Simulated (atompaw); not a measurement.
Building the PAW (atompaw) potential for zirconium (PBE, scalar-relativistic).

The input file (atompaw 4.2.0.5):

```
Zr 40
GGA-PBE scalarrelativistic loggrid 1500 logderivrange -6 5 276
5 5 4 0 0 0
5 1 0
4 2 2
0 0 0
c
c
c
v
v
c
c
v
v
c
v
2
3.00 2.70 2.95 2.60
n
n
y
1
n
custom polynom2 7 10 vanderbiltortho sinc
3 0 troulliermartins
1.90
3.00
1.95
3.00
3.00
3.00
PWSCFOUT
UPFDX 0.0125d0 UPFXMIN -7.d0 UPFZMESH 40.d0
END
```

Command:

```bash
atompaw < Zr.input > Zr.log
```

Output (summary file):

```
Completed calculations for Zr (AE)

 Exchange-correlation type: GGA, Perdew-Burke-Ernzerhof

 Radial integration grid is logarithmic
 r0 =   2.1400192E-04 h =   8.5600766E-03   n =      1500 rmax =   8.0000000E+01

 Scalar relativistic calculation

 AEatom converged in  34 iterations
   nz     =  40.00
   delta  =       5.565607821416E-16

 All Electron Orbital energies:
  n  l      occupancy      energy
  1  0      2.0000000E+00 -1.3101237E+03
  2  0      2.0000000E+00 -1.8153022E+02
  3  0      2.0000000E+00 -2.9750084E+01
  4  0      2.0000000E+00 -4.0060413E+00
  5  0      2.0000000E+00 -3.2629803E-01
  2  1      6.0000000E+00 -1.6187746E+02
  3  1      6.0000000E+00 -2.3347407E+01
  4  1      6.0000000E+00 -2.3858897E+00
  5  1      0.0000000E+00 -1.0798876E-01
  3  2      1.0000000E+01 -1.2840763E+01
  4  2      2.0000000E+00 -2.6452407E-01

 Total energy
   Total                    :    -7197.06203823013948

 ---
 Completed calculations for Zr (SC)

 Exchange-correlation type: GGA, Perdew-Burke-Ernzerhof

 Radial integration grid is logarithmic
 r0 =   2.1400192E-04 h =   8.5600766E-03   n =      1500 rmax =   8.0000000E+01

 Scalar relativistic calculation

 SCatom converged in   4 iterations
   nz     =  40.00
   delta  =       3.464756156186E-16

 Valence Electron Orbital energies:
  n  l      occupancy      energy
   4  0      2.0000000E+00 -4.0060413E+00
   5  0      2.0000000E+00 -3.2629803E-01
   4  1      6.0000000E+00 -2.3858897E+00
   5  1      0.0000000E+00 -1.0798876E-01
   4  2      2.0000000E+00 -2.6452408E-01

 Total energy
   Total                    :    -7197.06203822959560
   Valence                  :     -306.67254953280127

 PAW parameters:
       lmax =            2
         rc =    3.0145451773161365
        irc =         1117
   rc_shape =    2.7202406913299546
    rc_vloc =    2.9633713398897297
    rc_core =    2.6062607790047849
   Vloc: Norm-conserving Troullier-Martins with l= 3;e=   0.0000E+00
   Projector type: improved polynomial pseudization + Vanderbilt ortho.
   Sinc^2 compensation charge shape zeroed at   2.7202E+00

 Number of basis functions     6
 No.   n  nodes  l      Energy         Cp coeff         Occ
  1    4    3    0   -0.4006041E+01  0.1019615E+02  0.2000000E+01
  2    5    4    0   -0.3262980E+00  0.9001854E+01  0.2000000E+01
  3    4    2    1   -0.2385890E+01 -0.3982238E+01  0.6000000E+01
  4    5    3    1   -0.1079888E+00  0.1317706E+02  0.0000000E+00
  5    4    1    2   -0.2645241E+00  0.6203216E+01  0.2000000E+01
  6  999    2    2    0.1000000E+01 -0.2439316E+01  0.0000000E+00

 Eigenvalues of overlap operator (in the basis of projectors):
    1        2.36851081E-01
    2        5.37964581E-01
    3        2.63391845E+00
    4        5.70499550E+02
    5        1.74308364E+03
    6        3.66579518E+03

 Orbital leakage outside PAW augmentation regions
   orb  is_core?  %out_of_sphere
   1 0    T           0.00
   2 0    T           0.00
   3 0    T           0.00
   4 0    F           0.13
   5 0    F          67.99
   2 1    T          -0.00
   3 1    T           0.00
   4 1    F           0.72
   5 1    F          88.83
   3 2    T           0.00
   4 2    F          21.59

 Summary of PAW energies
   Total valence energy     :   -306.67256847020792
   Smooth energy            :     -5.80565066239068
   One center               :   -300.86691780781723
   Smooth kinetic           :     23.36840010975326
   Vloc energy              :    -19.61220377231247
   Smooth exch-corr         :    -11.19187507712969
   One-center xc            :   -216.58695410399764
```

Note: ghost state, extra bound levels that the all-electron valence spectrum of the same l lacks: s at -11.5 eV. A true bound ghost makes a file unfit for plane-wave use.

The run took about 5.2 s on one core of a shared server CPU.
